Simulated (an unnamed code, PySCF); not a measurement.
C₃H₇ClSi, SMILES C[SiH2]/C=C/Cl. Atoms are numbered in the order given.

```xyz
12

C     -2.8529     0.4075    -0.7668
Si    -1.3971    -0.7804    -0.7834
C     -0.0588    -0.2260     0.4019
C      1.1749     0.0839    -0.0165
Cl     2.4544     0.6175     1.0344
H     -3.2923     0.4773     0.2412
H     -3.6433     0.0699    -1.4562
H     -2.5393     1.4183    -1.0717
H     -0.7886    -0.8559    -2.1482
H     -1.8690    -2.1471    -0.3955
H     -0.2710    -0.1371     1.4761
H      1.5012     0.0311    -1.0610
```
Charge 0, spin multiplicity 1.

Geometry optimised at r2SCAN-D4/def2-SVP. The structure was generated by enumeration; whether it is a known compound was not checked. The values are those of a single conformer.

Two levels are set side by side: PBE-D3(BJ)/def2-SVP (unnamed code) and r2SCAN-D4/def2-SVP (unnamed code). Each level has its own optimised geometry; the coordinates shown are those of the second. Frequencies come from the Hessian of PySCF at each geometry. Differences are taken from unrounded values.

| quantity | r2SCAN-D4 | PBE-D3(BJ) | PBE-D3(BJ) minus r2SCAN-D4 |
|---|---|---|---|
| mean bond length (Å) | 1.393 | 1.401 | 0.008 |
| bond C1–Si2 (Å) | 1.879 | 1.890 | 0.011 |
| bond Si2–C3 (Å) | 1.872 | 1.879 | 0.007 |
| bond C3–C4 (Å) | 1.339 | 1.346 | 0.007 |
| bond C4–Cl5 (Å) | 1.740 | 1.743 | 0.003 |
| bond C1–H6 (Å) | 1.102 | 1.109 | 0.007 |
| bond C1–H7 (Å) | 1.102 | 1.109 | 0.007 |
| bond C1–H8 (Å) | 1.101 | 1.108 | 0.007 |
| bond Si2–H9 (Å) | 1.496 | 1.507 | 0.011 |
| bond Si2–H10 (Å) | 1.497 | 1.508 | 0.011 |
| bond C3–H11 (Å) | 1.099 | 1.105 | 0.006 |
| bond C4–H12 (Å) | 1.095 | 1.103 | 0.007 |
| highest harmonic wavenumber (cm⁻¹) | 3188 | 3116 | -72 |
| mean harmonic wavenumber (cm⁻¹) | 1268 | 1236 | -32 |
| zero-point energy (kcal/mol) | 54.39 | 53.02 | -1.37 |
